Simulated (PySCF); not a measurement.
Geometry:
```tsv
atom	x (Å)	y (Å)	z (Å)
Ti1	0.001	0.081	-1.238
C2	-0.989	2.457	1.019
C3	-0.439	1.078	0.870
C4	-1.218	-0.117	0.787
C5	-2.711	-0.162	0.746
C6	-0.325	-1.218	0.738
C7	-0.683	-2.666	0.711
C8	1.005	-0.706	0.762
C9	2.247	-1.534	0.742
C10	0.932	0.712	0.870
C11	2.089	1.649	0.972
H12	-1.135	2.714	2.082
H13	-1.965	2.555	0.522
H14	-0.316	3.216	0.593
H15	-3.079	-1.159	0.468
H16	-3.104	0.553	0.007
H17	-3.151	0.090	1.726
H18	-0.056	-3.222	-0.001
H19	-0.552	-3.123	1.707
H20	-1.732	-2.823	0.421
H21	2.165	-2.374	0.036
H22	2.462	-1.962	1.737
H23	3.126	-0.940	0.454
H24	2.961	1.275	0.419
H25	2.393	1.794	2.023
H26	1.844	2.638	0.560
N27	1.721	0.278	-2.009
H28	2.622	-0.050	-1.671
H29	1.861	0.931	-2.774
N30	-0.989	1.521	-1.977
H31	-1.153	2.458	-1.621
H32	-1.598	1.343	-2.771
N33	-0.714	-1.419	-2.149
H34	-0.214	-1.809	-2.943
H35	-1.452	-2.056	-1.865
```

Geometry: PBE0-D3(BJ)/def2-SVP; GIAO shifts from PySCF 2.14.0 with density-fitted response routines, gas phase, non-relativistic, averaged over equivalent atoms.

At PBE/pcSseg-1 (pcSseg-2 on Ti) (399 basis functions):
| atoms | δ (ppm) |
| --- | --- |
| Ti1 | -647.5 |
| C3/C4/C6/C8/C10 | 119.6 |
| C2/C5/C7/C9/C11 | 13.8 |
| H28/H29/H31/H32/H34/H35 | 5.15 |
| H12/H13/H14/H15/H16/H17/H18/H19/H20/H21/H22/H23/H24/H25/H26 | 2.01 |
| N27/N30/N33 | 195.0 |

Shifts are taken against calculated references (same method and geometry level): TiCl4 for $^{49}$Ti (σ = -987.14 ppm); TMS for $^{13}$C (σ = 180.03 ppm), $^{1}$H (σ = 31.20 ppm); $^{15}$N (σ = 265.06 ppm) against NH3.

Estimate the result of repeating the calculation with B3LYP/pcSseg-1 (pcSseg-2 on Ti).

Results:


```csv
atoms,δ at B3LYP/pcSseg-1 (pcSseg-2 on Ti),change
Ti1,-718.1,-70.6
C3/C4/C6/C8/C10,122.8,+3.2
C2/C5/C7/C9/C11,13.6,-0.2
H28/H29/H31/H32/H34/H35,5.05,-0.10
H12/H13/H14/H15/H16/H17/H18/H19/H20/H21/H22/H23/H24/H25/H26,2.01,+0.00
N27/N30/N33,199.0,+4.0
```

Referencing at the same level of theory: $^{49}$Ti (-1001.30 ppm) against TiCl4; TMS for $^{13}$C (179.24 ppm), $^{1}$H (31.38 ppm); NH3 for $^{15}$N (263.54 ppm).

The largest change is at Ti1 (Ti bonded to 5 C, 3 N). Cost: 399 basis functions.

The averaged H atoms aren't alike in the static structure (σ from 25 to 27 ppm); the average presumes fast exchange among these sites. Experimental scales use liquid or dissolved standards, which lie at an offset from isolated NH3 (liquid NH3: subtract about 20 ppm). Unscaled 15N shifts of sp2 nitrogen often come out too high even then, by a few to some tens of ppm.

Wall times with 35 atoms in the input: B3LYP/pcSseg-1 Ti:pcSseg-2 NMR shielding, 1.8 min; PBE/pcSseg-1 Ti:pcSseg-2 NMR shielding, 2.4 min. They ran on 2 threads of AMD EPYC 9R45. The times give a sense of scale, and aren't a controlled comparison. The hosts were shared with other jobs.
